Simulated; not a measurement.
Results of a calculation; reference values are marked as such.
Initial-state core-level shifts of the hassium ion Hs+ when its valence configuration changes from [Rn] 5f14 6d5 7s2. Level of theory: scalar-relativistic Kohn-Sham, r2SCAN, spin-polarised, spherical densities, finite nucleus; open shells are filled with parallel spins first (spin-orbit coupling, left out, can overturn this in heavy ions); meta-GGA in the generalised Kohn-Sham scheme; Fermi nuclear charge, rms radius 5.97 fm (estimated from 0.836 A^(1/3) + 0.57 fm) (a radial shooting solver on a logarithmic mesh with Libxc functionals). Shifts are changes of the shell-averaged eigenvalues in eV (positive: less bound); the change of the density at the nucleus, which sets a Mossbauer isomer shift, is in e/bohr^3, on a base of 2.82e+07.

[
 {"valence": "5f13 6d6 7s2", "2p": "-8.380", "3p": "-9.010", "5d": "-7.352", "6p": "-3.097", "density at nucleus": "+642"},
 {"valence": "5f14 6d3 7s2 7p2", "2p": "-8.554", "3p": "-8.491", "5d": "-8.412", "6p": "-7.675", "density at nucleus": "+509"},
 {"valence": "5f12.5 6d6.5 7s2", "2p": "-12.598", "3p": "-13.558", "5d": "-10.998", "6p": "-4.595", "density at nucleus": "+968"},
 {"valence": "5f13 6d5 7s2 7p1", "2p": "-12.476", "3p": "-13.083", "5d": "-11.402", "6p": "-6.749", "density at nucleus": "+856"},
 {"valence": "5f12 6d5 7s2 7p2", "2p": "-25.294", "3p": "-26.542", "5d": "-22.928", "6p": "-13.439", "density at nucleus": "+1758"},
 {"valence": "5f14 6d6 7s1", "2p": "+1.886", "3p": "+1.866", "5d": "+1.870", "6p": "+1.585", "density at nucleus": "-1104"},
 {"valence": "5f11 6d8 7s2", "2p": "-25.396", "3p": "-27.409", "5d": "-21.845", "6p": "-8.901", "density at nucleus": "+1944"},
 {"valence": "5f14 6d5 7p2", "2p": "-3.838", "3p": "-3.848", "5d": "-3.848", "6p": "-3.801", "density at nucleus": "-2296"},
 {"valence": "5f14 6d4 7s2 7p1", "2p": "-4.300", "3p": "-4.272", "5d": "-4.240", "6p": "-3.911", "density at nucleus": "+251"}
]

Cost: 10 timed runs behind this took 0.41 to 0.48 s of wall time each (median 0.44 s), on one thread (processor not recorded).
